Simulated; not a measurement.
Gas-phase electronic energies from the program, PBE0-D4/def2-TZVP geometries. CCSD(T)/CBS is the MP2 limit (def2-TZVPP, def2-QZVPP) plus CCSD(T) − MP2 in def2-TZVPP, frozen cores. Functionals use def2-TZVPP. One conformer a species, not always the lowest.

Reaction (formal exchange of groups at the Si–Si bond): `C=N[SiH](C)[SiH3]` + `CNCN` → `CNC(N)[SiH3]` + `C=N[SiH2]C`

CCSD(T)/CBS gives +0.19 eV.

Another level gave +0.24 eV. Which?
A. PBE-D4/def2-TZVPP
B. ωB97M-V/def2-TZVPP
C. r2SCAN-D4/def2-TZVPP
D. HF/def2-TZVPP

C. r2SCAN-D4 0.24, PBE-D4 0.29, ωB97M-V 0.14, HF/def2-TZVPP 0.20 eV.

Largest T1 diagnostic among the species: 0.013.

CCSD(T)/CBS has its own doubt, a few kJ/mol and more with outer-core shells, so smaller differences from it don't rank the levels.

Wall times of runs on species here: CCSD(T)/def2-TZVPP single point (4 runs), 75 s to 22 min each. They ran on 2 to 4 threads of Arm Neoverse N1 or Arm Neoverse V1 (where recorded). Some shared hosts; development build.
